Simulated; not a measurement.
The uranium ion U45+, 47 electrons, occupied as [Kr] 4d10 4f1 (the NIST ground configuration).

Calculated with a radial shooting solver on a logarithmic mesh with Libxc functionals: scalar-relativistic Kohn-Sham, PBEsol, spin-polarised, spherical densities, finite nucleus; open shells are filled with parallel spins first (spin-orbit coupling, left out, can overturn this in heavy ions); Fermi nuclear charge, rms radius 5.8571 fm.

Energy parts (hartree):
| part | energy |
|---|---|
| total | -26663.3806 |
| kinetic | 31526.2957 |
| electron-nucleus | -63887.2454 |
| Hartree | 6078.9917 |
| exchange-correlation | -381.4226 |

Orbitals (lengths in bohr, moments of r in powers of bohr; r(90%) holds 90 % of the orbital's charge):
orbital	occ.	eigenvalue (hartree)	r(90%)
1s up	1	-4332.828	0.0253
1s down	1	-4332.828	0.0253
2s up	1	-870.6437	0.0896
2s down	1	-870.6405	0.0896
2p up	3	-736.5061	0.0874
2p down	3	-736.5033	0.0874
3s up	1	-274.5131	0.216
3s down	1	-274.4435	0.216
3p up	3	-237.0982	0.225
3p down	3	-237.0249	0.225
3d up	5	-204.9264	0.211
3d down	5	-204.8696	0.211
4s up	1	-117.6527	0.430
4s down	1	-117.5605	0.430
4p up	3	-104.4004	0.457
4p down	3	-104.3156	0.457
4d up	5	-91.77309	0.467
4d down	5	-91.68768	0.468
4f up	1	-79.87806	0.442
4f down	0	-79.77365	0.443

The highest occupied level is 4f up at -2173.6 eV. Summed over all electrons, <r^2> = 2.632 bohr^2, which gives a Langevin (diamagnetic) susceptibility term of -2.08 x 10^-6 cm^3/mol. Spin moment in Bohr magnetons: 1. For comparison, the ionisation energy in NIST's Atomic Spectra Database is 2220 eV (theoretical). In exact Kohn-Sham theory the highest level is minus the ionisation energy; the functional's error, spin-orbit coupling or QED terms that a run lacks, the filling of open shells and the uncertainty of a tabulated value can all part the two.

Cost: the calculation behind this took 0.2 s of wall time on one thread (processor not recorded).
